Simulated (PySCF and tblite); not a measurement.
Values are calculated unless marked as measured or tabulated.
System: C2H8BNO, numbered as in [CH3:1][NH:2][BH:3][O:4][CH3:5].

Motion: rotation about the B3–O4 bond (torsion N2–B3–O4–C5 from 0° to 180°, rising). GFN2-xTB gives an electronic barrier of 10.2 kcal/mol and a reaction energy of 0.5 kcal/mol.

(1) What does PBE0/pcSseg-1 + D3(BJ) give on PBE0-D3(BJ)/def2-SVP geometries?

(2) And the level of the geometries itself, PBE0-D3(BJ)/def2-SVP?

Programs: tblite and PySCF.

Answers

(1) A barrier of 7.6 kcal/mol, 2.7 below the tight-binding barrier (from unrounded values), a reaction energy of -1.0 kcal/mol and, with GFN2-xTB thermal terms, ΔG‡(298 K) = 6.9 kcal/mol and k = 1.1×10⁸ s⁻¹ (2 equivalent paths).

(2) 7.0 kcal/mol.

Timing: the calculation behind this (13 atoms in its input) took 2.2 min of wall time on one thread of AMD EPYC 7B13, with a peak memory of 0.6 GiB. The host was shared with other jobs, which can slow a run.
